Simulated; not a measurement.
`F[Si]O[SiH3]` + `OC(O)(F)Cl` → `F[Si]Cl` + `OC(O)(F)O[SiH3]`  (formal exchange of groups at the Si–O bond)

Gas-phase electronic energies from the program, PBE0-D4/def2-TZVP geometries. CBS: MP2 limit from def2 TZ/QZ plus the TZ coupled-cluster correction, frozen cores. This one scheme is used for every species. Functionals use def2-TZVPP. B3LYP here is the variant with VWN-RPA as its local correlation; programs differ in this. One conformer a species, not always the lowest.

```
             level  ΔE (kcal/mol)
           ωB97X-V           -3.3
            B2PLYP           -2.1
             B3LYP           -2.2
CCSD(T)/def2-TZVPP           -2.8
     HF/def2-QZVPP           -4.4
    MP2/def2-QZVPP           -1.6
      HF/CBS(def2)           -4.3
    CCSD/CBS(def2)           -2.8
```

(1) What does CCSD(T)/CBS give? (An estimate is asked.)

Largest T1 diagnostic among the species: 0.014.

Answers

(1) The calculation gave: -2.5 kcal/mol. The listed levels differ from it by -0.8, 0.4, 0.3, -0.3, -1.9, 0.9, -1.8, -0.3 kcal/mol.

From PBE to PBE0 (25 % exact exchange), in def2-TZVPP and without D4, ΔE moves by −1.1 kcal/mol. In def2-TZVPP, CCSD(T) changes the Hartree–Fock value by +2.0 kcal/mol (the triples alone add +0.3 kcal/mol) and MP2 changes it by +2.9 kcal/mol.

CCSD(T)/CBS has its own doubt, a few kJ/mol and more with outer-core shells, so smaller differences from it don't rank the levels.

Wall-clock times of runs on species here (3 to 11 atoms): PBE0-D4/def2-TZVPP single point (4 runs), 0.86 to 3.4 s each on 2 to 4 threads; PBE0-D4/def2-TZVP vibrational analysis (3 runs), 9.5 s to 1.9 min each on 2 threads. They ran on various AMD EPYC, Arm Neoverse and Intel Xeon processors (where recorded). Some hosts were shared, so the times are rough. The program was a development build.
